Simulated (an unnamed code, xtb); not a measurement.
Ranking isomers of C4H7NOSi

6 gas-phase structures of C4H7NOSi, from a drawn sample of its isomers (lower ones may exist). Each was relaxed with GFN2-xTB:

A. `Nc1ccc([SiH3])o1`, a singlet
B. `Nc1coc([SiH3])c1`, a singlet
C. `Nc1occc1[SiH3]`, a singlet
D. `Nc1cc([SiH3])co1`, a singlet
E. `Nc1ccoc1[SiH3]`, a singlet
F. `Nc1cocc1[SiH3]`, a singlet

Make a reasoned guess at their ranking by r2SCAN-D4/def2-SVP//GFN2-xTB single-point energy.

Calculated order at r2SCAN-D4/def2-SVP//GFN2-xTB: C (0.0), A (1.1), D (2.6), E (4.7), F (5.3), B (7.0) kcal/mol. Less than 1 kcal/mol parts E and F, so the order within that pair means little.

Energies above the lowest of each column, in kcal/mol; the last columns are at r2SCAN-D4/def2-SVP geometries:

```tsv
structure	GFN2-xTB	HF/STO-3G	r2SCAN-D4/def2-SVP//GFN2-xTB	r2SCAN-D4/def2-SVP	CCSD(T)/def2-SVP + ΔMP2/def2-TZVPP
C	0.4	0.8	0.0	0.0	0.0
A	0.0	0.0	1.1	1.1	1.6
D	2.1	0.6	2.6	1.6	1.3
E	1.6	3.8	4.7	5.0	5.0
F	3.0	4.2	5.3	5.3	4.7
B	2.9	3.2	7.0	7.3	6.7
```

CCSD(T)/def2-SVP + ΔMP2/def2-TZVPP puts C lowest; GFN2-xTB picks A, HF/STO-3G picks A. CCSD(T)/def2-SVP + ΔMP2/def2-TZVPP orders those it was run on as C (0.0), D (1.3), A (1.6), F (4.7), E (5.0), B (6.7) kcal/mol. Less than 1 kcal/mol parts D and A; F and E, so the order within those pairs means little. Flexible structures stand in one conformer each, not always the lowest. ΔMP2 is the change of the MP2 energy from the smaller to the larger basis.

Over these structures GFN2-xTB departs from r2SCAN-D4/def2-SVP//GFN2-xTB by 1.4 kcal/mol on average once a common shift is removed. The r2SCAN-D4/def2-SVP//GFN2-xTB energy: about 6.2 s on a shared host (unnamed code, xtb 6.7.1).

Hardware for the timed run behind this: 2 threads of AMD EPYC (Zen 3). The machine was shared with other jobs.
